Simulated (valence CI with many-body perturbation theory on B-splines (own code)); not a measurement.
# Sensitivity of CI+MBPT for Mt¹⁰²⁺

Calculated by valence CI with perturbative core correlation (CI+MBPT): five valence electrons over a frozen Dirac-Fock core [He], a basis of 6 s, 6 p, 5 d, 3 f, 1 g functions for each j, with the one-electron correlation potential Σ1 (screened to all orders), the two-electron term Σ2, the three-electron term Σ3, Breit, model QED; selected single and double excitations, second order for the rest, scaled by the run's own slope (own B-spline code, finite nucleus).

No measured spectrum was set against this ion. As an estimate, large intervals hold to a few tenths of a per cent, small ones and those within an open d or f shell to about a per cent. Among the levels kept, up to 2400 cm⁻¹ of a level comes from second order outside the variational space, and about a tenth of that is noise between levels of different J, which matters for small intervals.

The reference run has the lowest level (2s^2 2p1/2^2 2p3/2) J=3/2 and an ionisation energy of 38298.8 eV. Its largest variational space holds 10000 state functions.

Levels are named by their leading jj configuration (3d3/2^4 stands for four electrons in 3d with j = 3/2), which in mixed levels can hold well under half, so a name can repeat and another be missing. Letters in brackets count levels of one name in rising energy.

Changed runs:
A. hole-hole ladder in Σ2 on → off; logarithmic knot step 0.27 → 0.2
B. cutoff of virtual states (hartree) 23762 → 636000
C. correlating orbitals by l 3 3 3 2 1 → 2 5 5 1 2
D. cutoff of virtual states (hartree) 23762 → 1908.17 (bad on purpose)

Excitation energies of the reference run in Ry, and shifts in cm⁻¹:

```tsv
Level	Reference	A	B	C	D
(2s^2 2p1/2 2p3/2^2) J=3/2	702.2	-50	+746	-1115	-18386
(2s^2 2p1/2 2p3/2^2) J=5/2	703.2	-50	+747	-1303	-18854
(2s^2 2p1/2 2p3/2^2) J=1/2	711.2	+11	+750	-1007	-17790
(2s 2p1/2^2 2p3/2^2) J=5/2	748.1	-547	+1256	-1135	-14819
(2s 2p1/2^2 2p3/2^2) J=1/2	762.3	-485	+1265	-923	-13827
(2s 2p1/2^2 2p3/2^2) J=3/2	762.5	-548	+1272	-1104	-14686
(2s^2 2p1/2^2 3s) J=1/2	1338.1	+142	-348	+121	-1499
(2s^2 2p1/2^2 3p1/2) J=1/2	1352.0	+16	-190	+373	-1624
(2s^2 2p3/2^3) J=3/2	1417.9	-36	+1504	-1631	-32508
(2s 2p1/2 2p3/2^3) J=3/2 [a]	1456.0	-572	+1931	-1896	-29265
(2s 2p1/2 2p3/2^3) J=5/2	1458.7	-571	+1966	-2268	-30896
(2s 2p1/2 2p3/2^3) J=3/2 [b]	1469.3	-572	+1965	-2097	-30113
Ionisation energy (eV)	38298.8	+0.0008	+0.0092	-0.044	-1.3
```

Cost: 5 timed runs behind this took 8.6 to 9.2 s of wall time each (median 8.9 s), on one thread of Arm Neoverse V1. The hosts were shared, so the times are rough.
